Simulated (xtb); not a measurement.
C$_{2}$H$_{6}$N, charge -1, singlet, from a rough starting geometry (a state made from the parent by changing its charge); GFN2-xTB run with xtb.

The xtb input:
```
$ xtb mol.xyz --gfn 2 --chrg -1 --opt vtight --json

# file mol.xyz
9

C     -0.87009214     0.27230959     0.01052510
C      0.46749297    -0.34554167    -0.26161073
N      1.63771418     0.26381918     0.09926135
H     -1.70557298    -0.20816295    -0.35937396
H     -0.87056638     1.34456597    -0.41921240
H     -0.97047039     0.43854971     1.05977839
H      0.28931547    -1.47528073     0.10523106
H      0.53188970    -0.57634415    -1.36402288
H      1.65615956     0.32825533     1.09733158
```

The log (banner, timings and long lists left out):

```
   ID    Z sym.   atoms
    1    6 C      1, 2
    2    7 N      3
    3    1 H      4-9

           -------------------------------------------------
          |                Calculation Setup                |
           -------------------------------------------------

           -------------------------------------------------
          |                 G F N 2 - x T B                 |
           -------------------------------------------------

          ...................................................
          :                      SETUP                      :
          :.................................................:
          :  # basis functions                  18          :
          :  # atomic orbitals                  18          :
          :  # shells                           12          :
          :  # electrons                        20          :
          :  max. iterations                   250          :
          :  Hamiltonian                  GFN2-xTB          :
          :  restarted?                      false          :
          :  GBSA solvation                  false          :
          :  PC potential                    false          :
          :  electronic temp.          300.0000000     K    :
          :  accuracy                    1.0000000          :
          :  -> integral cutoff          0.2500000E+02      :
          :  -> integral neglect         0.1000000E-07      :
          :  -> SCF convergence          0.1000000E-05 Eh   :
          :  -> wf. convergence          0.1000000E-03 e    :
          :  Broyden damping             0.4000000          :
          :  net charge                         -1          :
          :  unpaired electrons                  0          :
          ...................................................

 iter      E             dE          RMSdq      gap      omega  full diag
   1    -10.4049851 -0.104050E+02  0.383E+00    9.18       0.0  T
   2    -10.4768724 -0.718873E-01  0.169E+00    7.58       1.0  T
   3    -10.4776826 -0.810204E-03  0.948E-01    7.62       1.0  T
   4    -10.4778109 -0.128253E-03  0.129E-01    7.43       1.0  T
   5    -10.4778493 -0.383573E-04  0.611E-02    7.44       1.0  T
   6    -10.4778500 -0.713864E-06  0.148E-02    7.44       2.3  T
   7    -10.4778500 -0.635434E-07  0.254E-03    7.45      13.1  T
   8    -10.4778500 -0.336642E-08  0.579E-04    7.45      57.5  T
   9    -10.4778500 -0.119401E-08  0.130E-04    7.45     256.3  T

   *** convergence criteria satisfied after 9 iterations ***

         :::::::::::::::::::::::::::::::::::::::::::::::::::::
         ::                     SUMMARY                     ::
         :::::::::::::::::::::::::::::::::::::::::::::::::::::
         :: total energy             -10.343741053075 Eh    ::
         :: gradient norm              0.110999980562 Eh/a0 ::
         :: HOMO-LUMO gap              7.447990697086 eV    ::
         ::.................................................::
         :: SCC energy               -10.477849438938 Eh    ::
         :: -> isotropic ES            0.176342275979 Eh    ::
         :: -> anisotropic ES          0.007114642907 Eh    ::
         :: -> anisotropic XC          0.009749178916 Eh    ::
         :: -> dispersion             -0.004465269514 Eh    ::
         :: repulsion energy           0.134108385862 Eh    ::
         :: add. restraining           0.000000000000 Eh    ::
         :: total charge              -1.000000000000 e     ::
         :::::::::::::::::::::::::::::::::::::::::::::::::::::

      -----------------------------------------------------------
     |                   =====================                   |
     |                        A N C O P T                        |
     |                   =====================                   |
     |               Approximate Normal Coordinate               |
     |                Rational Function Optimizer                |
[...]
 * total energy  :   -10.3437411 Eh     change       -0.4470557E-10 Eh
 * total energy  :   -10.3533154 Eh     change       -0.9574368E-02 Eh
 * total energy  :   -10.3549040 Eh     change       -0.1588588E-02 Eh
 * total energy  :   -10.3550620 Eh     change       -0.1579939E-03 Eh
 * total energy  :   -10.3551594 Eh     change       -0.9737963E-04 Eh
 * total energy  :   -10.3552009 Eh     change       -0.4152587E-04 Eh
 * total energy  :   -10.3552179 Eh     change       -0.1697267E-04 Eh
 * total energy  :   -10.3552224 Eh     change       -0.4555189E-05 Eh
 * total energy  :   -10.3552238 Eh     change       -0.1327238E-05 Eh
 * total energy  :   -10.3552241 Eh     change       -0.3745232E-06 Eh
 * total energy  :   -10.3552242 Eh     change       -0.5893064E-07 Eh
   *** GEOMETRY OPTIMIZATION CONVERGED AFTER 11 ITERATIONS ***
         :: total energy             -10.355224197060 Eh    ::
[...]
         2        2.0000           -0.3531495              -9.6097
         3        2.0000           -0.3054937              -8.3129
         4        2.0000           -0.2971552              -8.0860
         5        2.0000           -0.2757249              -7.5029
         6        2.0000           -0.2482643              -6.7556
         7        2.0000           -0.2370129              -6.4494
         8        2.0000           -0.1925510              -5.2396
         9        2.0000           -0.0796635              -2.1678
        10        2.0000           -0.0260397              -0.7086 (HOMO)
        11                          0.2746300               7.4731 (LUMO)
        12                          0.2921610               7.9501
        13                          0.3441586               9.3650
        14                          0.3523602               9.5882
        15                          0.3842789              10.4568
        16                          0.4056894              11.0394
        17                          0.4541949              12.3593
        18                          0.5764341              15.6856
      -------------------------------------------------------------
                  HL-Gap            0.3006697 Eh            8.1816 eV
             Fermi-level            0.1242952 Eh            3.3822 eV

     #   Z          covCN         q      C6AA      α(0)
     1   6 C        3.737    -0.092    22.339     6.745
     2   6 C        3.694     0.117    18.835     6.209
     3   7 N        1.768    -0.678    40.593     9.434
     4   1 H        0.924    -0.046     3.984     3.121
     5   1 H        0.925    -0.019     3.404     2.885
     6   1 H        0.924    -0.024     3.507     2.929
     7   1 H        0.899    -0.156     8.041     4.437
     8   1 H        0.922    -0.073     4.713     3.395
     9   1 H        0.858    -0.029     3.642     2.990

 Mol. C6AA /au·bohr⁶  :        785.301997
 Mol. C8AA /au·bohr⁸  :      14985.322358
 Mol. α(0) /au        :         42.144782

Wiberg/Mayer (AO) data.
largest (>0.10) Wiberg bond orders for each atom

 ---------------------------------------------------------------------------
     #   Z sym  total        # sym  WBO       # sym  WBO       # sym  WBO
 ---------------------------------------------------------------------------
     1   6 C    3.965 --     5 H    0.992     6 H    0.992     4 H    0.988
                             2 C    0.901
     2   6 C    3.968 --     3 N    1.207     8 H    0.964     1 C    0.901
                             7 H    0.893
     3   7 N    2.358 --     2 C    1.207     9 H    0.977
     4   1 H    0.998 --     1 C    0.988
     5   1 H    1.000 --     1 C    0.992
     6   1 H    0.999 --     1 C    0.992
     7   1 H    0.976 --     2 C    0.893
     8   1 H    0.995 --     2 C    0.964
     9   1 H    0.999 --     3 N    0.977
 ---------------------------------------------------------------------------

Topologies differ in total number of bonds
Writing topology from bond orders to xtbtopo.mol

molecular dipole:
                 x           y           z       tot (Debye)
 q only:       -1.901      -0.005      -0.086
   full:       -2.467      -0.174       0.162       6.300
molecular quadrupole (traceless):
                xx          xy          yy          xz          yz          zz
 q only:       -6.767      -0.937       2.795      -0.681      -0.203       3.972
  q+dip:       -9.509      -1.728       3.677       0.439      -0.056       5.832
   full:       -9.405      -1.675       3.461       0.571       0.090       5.944

optimized geometry written to: xtbopt.xyz

           -------------------------------------------------
          | TOTAL ENERGY              -10.355224197060 Eh   |
          | GRADIENT NORM               0.000065742597 Eh/α |
          | HOMO-LUMO GAP               8.181639904138 eV   |
           -------------------------------------------------

normal termination of xtb
```
